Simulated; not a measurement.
Fractional charge and spin in the 6p shell of radon: the spin-up occupation runs from 2 to 3 and the spin-down occupation from 2 to 3; the fullest corner is Rn, [Hg] 6p(up 3, down 3). Calculated with a radial shooting solver on a logarithmic mesh with Libxc functionals: scalar-relativistic Kohn-Sham, r2SCAN, spin-polarised, spherical densities, finite nucleus; meta-GGA in the generalised Kohn-Sham scheme; Fermi nuclear charge, rms radius of each element as measured or else 0.836 A^(1/3) + 0.57 fm. Energy (eV) minus the two flat planes that join the four corners (they meet along the diagonal where the two added fractions sum to one electron); zero is where a piecewise linear energy would lie.

down \ up       2     2.5       3
2           0.000  -1.070   0.000
2.5        -1.070   0.218  -0.970
3           0.000  -0.970   0.000

Corners above the fullest one (they belong to Rn+ and the next ion): (up 3, down 2) 11.867 eV, (up 2, down 3) 11.867 eV, (up 2, down 2) 32.778 eV. With half an added electron in each spin the energy lies 0.218 eV from the planes, and with half an added electron in spin up alone -1.070 eV. The planes are only a guide here: the flat-plane condition holds for ground states with one frontier orbital, while this shell is degenerate and averaged over m.

Cost: 6 timed runs behind this needed 0.19 to 2.6 s of wall time each (median 0.21 s), on one thread (processor not recorded).
